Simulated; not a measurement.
Reaction (substitution at a C–B bond): `BC(B)[SiH3]` + `[SiH3]S` → `BC([SiH3])S[SiH3]` + BH₃

Computed with an electronic-structure code on PBE0-D4/def2-TZVP structures; ΔE is electronic, products minus reactants. CBS: MP2 limit from def2 TZ/QZ plus the TZ coupled-cluster correction, frozen cores. This one scheme is used for every species. Functionals use def2-TZVPP. One conformer a species, not always the lowest.

Task: Is it downhill or uphill in electronic energy at CCSD(T)/CBS, and by how much? (Best estimate.)

Result: The calculation gave: Uphill: ΔE = +23.6 kcal/mol.

Task: What do these levels give: PBE-D4, r2SCAN-D4, PBE0-D4, ωB97M-V, r2SCAN, SCS-MP2/def2-TZVPP? (Best estimate.)

Result: The calculation gave: PBE-D4 24.9, r2SCAN-D4 25.8, PBE0-D4 25.0, ωB97M-V 24.5, r2SCAN 26.3, SCS-MP2/def2-TZVPP 22.8 kcal/mol.

Largest T1 diagnostic among the species: 0.013.

The D4 term adds −2.8 kcal/mol with B3LYP and −1.6 kcal/mol with PBE0; it sums over pairs of atoms, weighted by their polarisabilities, and B3LYP, whose exchange is more repulsive, gets the larger term. In def2-TZVPP, CCSD(T) changes the Hartree–Fock value by +1.5 kcal/mol (the triples alone add −0.2 kcal/mol) and MP2 changes it by +1.1 kcal/mol.

B3LYP here is the variant with VWN-RPA as its local correlation; programs differ in this.

Wall times of runs on species here (4 to 14 atoms): PBE-D4/def2-TZVPP single point (4 runs), 0.65 to 4.5 s each; CCSD(T)/def2-TZVPP single point (4 runs), 0.85 s to 17 min each. They ran on 2 to 4 threads of AMD EPYC 9R45 or Arm Neoverse V1 (where recorded). Some hosts were shared, and the program was a development build.
